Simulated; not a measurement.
C2H7OSi, charge -1, singlet, geometry from GFN2-xTB (a state made from the parent by changing its charge) (a gas-phase anion, which may not be bound at this level). Base run: CCSD(T)/def2-SV(P).

Here is a job for the program.
Input:
```yaml
crystal:
  periodic: [false, false, false]
  atoms:
    - {symbol: C, position_ang: [-1.36098681, -1.08038058, -0.11998823]}
    - {symbol: Si, position_ang: [-0.04122075, 0.31730496, -0.21530201]}
    - {symbol: C, position_ang: [1.61379526, -0.65273001, -0.05926929]}
    - {symbol: O, position_ang: [-0.22950357, 1.48807850, 0.76327942]}
    - {symbol: H, position_ang: [-1.20209821, -1.87808301, -0.84468734]}
    - {symbol: H, position_ang: [-1.38046650, -1.53667925, 0.86893250]}
    - {symbol: H, position_ang: [-2.35273664, -0.66784443, -0.30067988]}
    - {symbol: H, position_ang: [-0.06055976, 0.66044303, -1.68459379]}
    - {symbol: H, position_ang: [1.72141879, -1.09075650, 0.93224576]}
    - {symbol: H, position_ang: [2.45565190, 0.02340287, -0.20253480]}
    - {symbol: H, position_ang: [1.71505877, -1.45871655, -0.78514461]}
basis:
  gaussian:
    orbitals: def2-SV_P_.json
total_charge: -1
magnetization: {spin_polarized: false}
correlation: {method: ccsd_t}
```
The basis file holds def2-SV(P) in the JSON format of the Basis Set Exchange.

Variants of this job, named by their change:

| change | ΔE vs base (kcal/mol) | MP2 correlation (Eh) | CC correlation without the perturbative part (Eh) | basis functions |
|---|---|---|---|---|
| base | 0.000 | -0.53334 | -0.57562 | 74 |
| method = rpa | ? | - | - | 74 |
| electrons = outside_noble_gas | 0.000 | -0.53334 | -0.57562 | 74 |
| lower_state_search = off | 0.000 | -0.53334 | -0.57562 | 74 |
| fitting = cc-pVTZ-JKFIT (mean field), cc-pVTZ-RIFIT (correlation) | 0.053 | -0.53329 | -0.57559 | 74 |
| electrons = all | ? | ? | ? | 74 |
| reference functional = pbe0 | ? | - | ? | 74 |
| diis_vectors = 4 | 0.000 | -0.53334 | -0.57562 | 74 |
| accuracy = high | -0.003 | -0.53335 | -0.57562 | 74 |
| diis_vectors = 2 | 0.000 | -0.53334 | -0.57562 | 74 |

Question: Some entries are withheld; supply them.

Answer: 
- method = rpa, ΔE vs base (kcal/mol): -10.64
- electrons = all, ΔE vs base (kcal/mol): -9.97
- electrons = all, MP2 correlation (Eh): -0.54982
- electrons = all, CC correlation without the perturbative part (Eh): -0.59112
- reference functional = pbe0, ΔE vs base (kcal/mol): 1.24
- reference functional = pbe0, CC correlation without the perturbative part (Eh): -0.59010

A gas-phase anion may not be bound at this level; its values then depend on the basis.
